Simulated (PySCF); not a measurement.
O2S, triplet, geometry from GFN2-xTB (a higher spin typed on purpose: for a closed-shell molecule this is an excited state).

PySCF was given this input:
```python
from pyscf import gto, scf, dft, solvent

mol = gto.Mole()
mol.atom = '''
    O    -1.271535    0.423255   -0.005644
    S    -0.014197   -0.373744    0.018905
    O     1.299930    0.324234   -0.032166
'''
mol.basis = 'aug-cc-pvdz'
mol.charge = 0
mol.spin = 2
mol.verbose = 4
mol.build()

mf = dft.UKS(mol)
mf.xc = 'm062x'
mf = mf.PCM()
mf.with_solvent.method = 'IEF-PCM'
mf.with_solvent.eps = 32.613
mf.kernel()
mf.analyze()
```

**Question.** What is the computed <S^2> (M062X/aug-cc-pVDZ, IEF-PCM(methanol) in PySCF)?

**Answer.** 2.019

**Question.** What nuclear repulsion energy does M062X/aug-cc-pVDZ, IEF-PCM(methanol) give?

**Answer.** 104.1485 Eh

**Question.** Estimate the total energy that M062X/aug-cc-pVDZ, IEF-PCM(methanol) returns for this input.

**Answer.** -548.4387 Eh

These values belong to the state on which the SCF converged, which isn't shown to be the lowest.
